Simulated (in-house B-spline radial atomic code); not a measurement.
Ionisation energies along the 94-electron series, configuration [Rn] 5f8, as differences of self-consistent energies. Dirac energy differences include first-order Breit, QED and recoil terms. NIST's values go from ground level to ground level; the uncertainty of those that are theory runs from under 0.1 % in few-electron ions to several per cent in heavy many-electron ones. Computed with a radial B-spline atomic code at the basis-set limit: Dirac-Hartree-Fock, average of the configuration, finite nuclei.

```
  ion  configuration after  ionisation energy (eV)  IE/(q+1)² (eV)  Breit and QED recoil part (eV)  tabulated value (eV)    tabulated kind  computed minus tabulated (eV)
 Cm2+             [Rn] 5f7                    20.1          2.2338                         0.11711                  20.1    semi-empirical                            0.0
 Bk3+             [Rn] 5f7                       ?               ?                               ?                     ?    semi-empirical                              ?
 Cf4+             [Rn] 5f7                    54.4           2.174                         0.16436                  51.9  tabulated theory                            2.5
 Es5+             [Rn] 5f7                    74.2          2.0603                         0.18122                    71  tabulated theory                            3.2
 Fm6+             [Rn] 5f7                    95.6          1.9506                         0.19557                    93  tabulated theory                            2.6
 Md7+             [Rn] 5f7                       ?               ?                               ?                     ?  tabulated theory                              ?
 No8+             [Rn] 5f7                       ?               ?                               ?                     ?  tabulated theory                              ?
 Lr9+             [Rn] 5f7                   168.5          1.6855                         0.22834                   165  tabulated theory                            3.5
Rf10+             [Rn] 5f7                   195.6          1.6166                         0.23656                   193  tabulated theory                            2.6
Db11+             [Rn] 5f7                   224.0          1.5555                          0.2436                 220.9  tabulated theory                            3.1
Sg12+             [Rn] 5f7                   253.6          1.5008                         0.24952                   251  tabulated theory                            2.6
Bh13+             [Rn] 5f7                   284.6          1.4518                         0.25436                   281  tabulated theory                            3.6
Hs14+             [Rn] 5f7                   316.7          1.4076                         0.25811                   314  tabulated theory                            2.7
```

(1) Fill in the row of Bk3+.

(2) Fill in the row of Md7+.

(3) Fill in the row of No8+.

Where a p, d or f electron is removed, the computed value is a mean over both j, so it misses the tabulated one by a part of the spin-orbit splitting; averaging over terms and missing correlation add to the gap, relatively most at low charge.

## Answers

(1) ionisation energy (eV): 36.3; IE/(q+1)² (eV): 2.2659; Breit and QED recoil part (eV): 0.14386; tabulated value (eV): 36; computed minus tabulated (eV): 0.3.

(2) ionisation energy (eV): 118.5; IE/(q+1)² (eV): 1.8514; Breit and QED recoil part (eV): 0.20801; tabulated value (eV): 115.1; computed minus tabulated (eV): 3.4.

(3) ionisation energy (eV): 142.8; IE/(q+1)² (eV): 1.7633; Breit and QED recoil part (eV): 0.21887; tabulated value (eV): 140; computed minus tabulated (eV): 2.8.

Run times: 26 timed runs behind this took 1.1 to 2.8 s of wall time each (median 1.8 s), on one thread (processor not recorded).
